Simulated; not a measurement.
Ionisation ladder of hafnium, from Hf to Hf21+. Each ion is in the ground configuration listed by NIST, and IE = E(next ion) - E(this ion). Calculated with a radial shooting solver on a logarithmic mesh with Libxc functionals: non-relativistic Kohn-Sham, PBE, spin-polarised, spherical densities, point nucleus; open shells are filled with parallel spins first (spin-orbit coupling, left out, can overturn this in heavy ions); relativity is left out, which matters for an element this heavy.

species           configuration  IE, Delta-SCF (eV)  -e(HOMO) (eV)     HOMO  <r> HOMO (bohr)  IE, NIST (eV)       kind  error (eV)
Hf            [Xe] 4f14 5d2 6s2               8.126          4.010  6s down             3.88          6.825       exp.      +1.301
Hf+           [Xe] 4f14 5d1 6s2              11.570         10.726  6s down             3.37          14.61     theory      -3.040
Hf2+              [Xe] 4f14 5d2              23.006         17.894    5d up             2.06          22.55     theory      +0.456
Hf3+              [Xe] 4f14 5d1              33.968         28.318    5d up             1.90          33.37  semi-emp.      +0.598
Hf4+                  [Xe] 4f14              76.304         64.336       4f            0.646          68.37  semi-emp.      +7.934
Hf5+                  [Xe] 4f13              99.119         88.609  4f down            0.624             98     theory      +1.119
Hf6+     [Kr] 4d10 4f13 5s2 5p5              115.37         107.19  5p down             1.28            118     theory        -2.6
Hf7+     [Kr] 4d10 4f13 5s2 5p4              131.88         123.59  5p down             1.25            137     theory        -5.1
Hf8+     [Kr] 4d10 4f13 5s2 5p3              153.44         144.63    5p up             1.23            157     theory        -3.6
Hf9+     [Kr] 4d10 4f13 5s2 5p2              182.51         162.29    5p up             1.20            187     theory        -4.5
Hf10+    [Kr] 4d10 4f12 5s2 5p2              193.31         184.10    5p up             1.17            209     theory       -15.7
Hf11+    [Kr] 4d10 4f12 5s2 5p1              211.81         202.54    5p up             1.15            230     theory       -18.2
Hf12+        [Kr] 4d10 4f12 5s2              259.57         243.18  4f down            0.579            270     theory       -10.4
Hf13+        [Kr] 4d10 4f11 5s2              281.78         271.78  5s down             1.06            310     theory       -28.2
Hf14+        [Kr] 4d10 4f11 5s1              305.64         295.35    5s up             1.04            334     theory       -28.4
Hf15+            [Kr] 4d10 4f11              344.40         326.60  4f down            0.556            359     theory       -14.6
Hf16+            [Kr] 4d10 4f10              380.88         362.43  4f down            0.544            399     theory       -18.1
Hf17+             [Kr] 4d10 4f9              418.59         399.53  4f down            0.532            440     theory       -21.4
Hf18+             [Kr] 4d10 4f8              457.49         437.85  4f down            0.522            481     theory       -23.5
Hf19+             [Kr] 4d10 4f7              507.81         487.17    4f up            0.508            520     theory       -12.2
Hf20+             [Kr] 4d10 4f6              549.86         528.64    4f up            0.498            570     theory       -20.1
Hf21+             [Kr] 4d10 4f5              593.04         571.26    4f up            0.490            610     theory       -17.0

Reference values: NIST Atomic Spectra Database (exp. = measured, semi-emp. = semi-empirical, theory = theoretical value adopted there). The ionisation energy per charge of the ion left behind rises most, in proportion, at Hf4+ ([Xe] 4f14), from 8.492 to 15.261 eV. Against the entries that are not theoretical the mean signed error is +10.8 % and the largest +19.1 %. Relativity is left out here, which matters for elements this heavy. Open shells are spherical and high-spin; term and fine-structure splittings are not resolved.

Cost: 23 timed runs behind this took 0.15 to 0.27 s of wall time each (median 0.21 s), on one thread (processor not recorded).
